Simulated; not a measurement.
Two structures of CH11F2NO2Si2, singlet, reached by relaxing down either side of one saddle point (PBE0-D4/def2-TZVP). Energies are electronic, without zero-point energy. Program: an electronic-structure code. Basis: def2-TZVPP and def2-QZVPP. Cores are frozen in the correlated methods. Extrapolation: Hartree–Fock as exp(−7.88 √X), correlation as X^−2.97. First:

```xyz
19
angstrom
Si 0.6388 0.4326 0.8028
O 0.0035 -0.9941 0.2074
Si 0.7497 -2.4756 0.2006
F 2.1449 -0.1877 1.0419
F 0.4014 0.7616 2.3647
C 1.0941 1.8029 -0.3734
H -1.7498 0.9594 -0.2548
N -1.3531 1.1001 0.6762
H -1.2514 -0.7956 -1.2422
O -1.9496 -0.3236 -1.7237
H 1.1086 -2.9120 1.5698
H -0.2615 -3.4099 -0.3629
H 1.9419 -2.4841 -0.6810
H 0.4433 1.8128 -1.2511
H 0.9960 2.7755 0.1183
H 2.1274 1.7013 -0.7050
H -1.4315 2.0769 0.9346
H -1.9099 0.5654 1.3341
H -1.7426 -0.4060 -2.6561
```

Second:

| atom | x (Å) | y (Å) | z (Å) |
| --- | --- | --- | --- |
| Si1 | 0.1497 | 1.9696 | 1.2547 |
| O2 | 0.0966 | -1.5630 | -0.3300 |
| Si3 | 0.4659 | -3.1384 | -0.6139 |
| F4 | 0.8358 | 2.0758 | 2.6882 |
| F5 | -0.5900 | 3.3659 | 1.0637 |
| C6 | 1.4351 | 1.6972 | -0.0265 |
| H7 | -1.7000 | 0.5322 | -0.6423 |
| N8 | -1.0667 | 0.7705 | 1.1937 |
| H9 | -0.5083 | -1.1028 | -0.9478 |
| O10 | -1.7420 | 0.0332 | -1.4827 |
| H11 | 1.4332 | -3.5376 | 0.4373 |
| H12 | -0.7345 | -4.0158 | -0.5362 |
| H13 | 1.0869 | -3.3234 | -1.9547 |
| H14 | 1.0233 | 1.8426 | -1.0272 |
| H15 | 2.2687 | 2.3889 | 0.1088 |
| H16 | 1.8137 | 0.6742 | 0.0325 |
| H17 | -1.8450 | 0.8444 | 1.8337 |
| H18 | -0.7346 | -0.1887 | 1.1419 |
| H19 | -1.6878 | 0.6752 | -2.1931 |

Q: Which bonds change from the first to the second?

A: CH₆F₂OSi₂ ([CH3][Si]([F])([F])[O][SiH3]) + H₂O + NH₃ → CH₅F₂NSi ([CH3][Si]([NH2])([F])[F]) + SiH₄O ([OH][SiH3]) + H₂O; bonds formed: O2–H9, H7–O10; dative contacts that become bonds: Si1–N8; bonds broken: Si1–O2, H7–N8, H9–O10.

Q: Give the saddle point's structure and its height above each. (An estimate is asked for; the value comes from the calculation.)

A: Computed: 28.79 kcal/mol above the first and 17.65 kcal/mol above the second (CCSD(T) at an estimated basis limit (MP2 extrapolated from triple and quadruple zeta, plus CCSD(T) − MP2 in triple zeta)).
```xyz
19
angstrom
Si 0.3808 0.7689 0.8563
O 0.0284 -0.8584 -0.1742
Si 0.8269 -2.3032 -0.0751
F 1.1207 -0.2244 1.8886
F 0.5214 2.0889 1.8290
C 1.2734 1.4523 -0.6253
H -1.8966 0.4679 -0.2749
N -1.4363 0.8504 0.9174
H -0.9205 -0.6732 -0.8594
O -1.9900 -0.2176 -1.2239
H 0.4813 -3.0346 1.1682
H 0.4001 -3.1117 -1.2479
H 2.2922 -2.0808 -0.1381
H 0.6256 1.4645 -1.5057
H 1.6401 2.4621 -0.4425
H 2.1202 0.8069 -0.8732
H -1.7368 1.7415 1.2950
H -1.8015 0.1279 1.5323
H -1.9293 0.2727 -2.0467
```

T1 diagnostic: at most 0.012.

Labels in which every atom is bracketed show which atoms are joined, not bond orders.

For scale, one of the runs: CCSD(T)/def2-TZVPP, 424 basis functions, launched by `dft run in.yaml --threads 4 --pin off --events-out ev --progress --plain --max-ram 46080MiB --backend cuda --devices 0, --max-vram 37GiB`. The run took 30 s on 4 CPU threads of an AMD EPYC 7R13 and a share of one NVIDIA H100 (shared host), with 0.93 GiB of host memory at its peak.
